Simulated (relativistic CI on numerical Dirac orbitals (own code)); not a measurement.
# Sensitivity of the levels of Ts LXXVIII to α and to the nuclear radius

Computed by Dirac-Coulomb-Breit CI, separate exchange-only KLI orbitals for each configuration, derivatives by finite differences, unscaled Slater integrals, QED left out (own radial code, finite nucleus).

Configurations in the expansion (outside the closed core [Ar] 3d10 4s2): 4p6 4d4, 4p6 4d3 4f, 4p6 4d2 4f2, 4p5 4d5, 4p6 4d2 5s2. Levels of other configurations are missing.

With x = (α/α₀)² − 1 an excitation energy changes as ω = ω₀ + qx; K = 2q/ω₀ is the relative enhancement. Terms are leading LS components, so labels can repeat. The field-shift factor is F = δν/δ⟨r²⟩ for the transition from the lowest level.

Lowest level 4p6 4d4 3P_0.

| Level | ω₀ (cm⁻¹) | q (cm⁻¹) | F (GHz/fm²) |
| --- | --- | --- | --- |
| 4p6 4d4 5D_1 | 1526709 | 1.671e+06 | 707 |
| 4p6 4d4 1G_4 | 1604906 | 1.663e+06 | 714 |
| 4p6 4d4 1D_2 | 1631378 | 1.672e+06 | 719 |
| 4p6 4d4 3F_3 | 1648714 | 1.67e+06 | 720 |
| 4p6 4d4 5D_2 | 3101977 | 3.339e+06 | 1420 |
| 4p6 4d4 5D_0 | 3108539 | 3.344e+06 | 1420 |
| 4p6 4d4 3H_4 | 3130972 | 3.338e+06 | 1420 |
| 4p6 4d4 5D_3 | 3142141 | 3.342e+06 | 1420 |
| 4p6 4d4 3H_5 | 3164305 | 3.332e+06 | 1420 |
| 4p6 4d4 1I_6 | 3185750 | 3.327e+06 | 1420 |
| 4p6 4d4 3D_1 | 3200268 | 3.344e+06 | 1430 |
| 4p6 4d4 3F_3 | 3210075 | 3.336e+06 | 1430 |
| 4p6 4d4 3G_4 | 3223125 | 3.335e+06 | 1430 |
| 4p6 4d4 3F_2 | 3232020 | 3.34e+06 | 1430 |
| 4p6 4d4 3F_2 | 3306382 | 3.343e+06 | 1440 |
| 4p6 4d4 3F_4 | 3341148 | 3.344e+06 | 1450 |
| 4p6 4d4 1D_2 | 3427573 | 3.352e+06 | 1460 |
| 4p6 4d4 1S_0 | 3538096 | 3.36e+06 | 1470 |
| 4p5 4d5 3F°_4 | 4332323 | 1.967e+06 | 1550 |
| 4p5 4d5 3P°_2 | 4369182 | 1.969e+06 | 1550 |
| 4p5 4d5 3D°_3 | 4448689 | 1.974e+06 | 1560 |
| 4p5 4d5 3D°_1 | 4484450 | 1.881e+06 | 1570 |
| 4p6 4d3 4f 3H°_4 | 4651685 | 1.681e+06 | 1600 |

At this charge energies of transitions that change n are usually good to better than 1 %, and those within a shell (Δn = 0) to a few per cent.

**Question.** Which transition from the lowest level has the largest |K|?

**Answer.** 4p6 4d4 5D_1 at 1526709 cm⁻¹, K = 2.19.
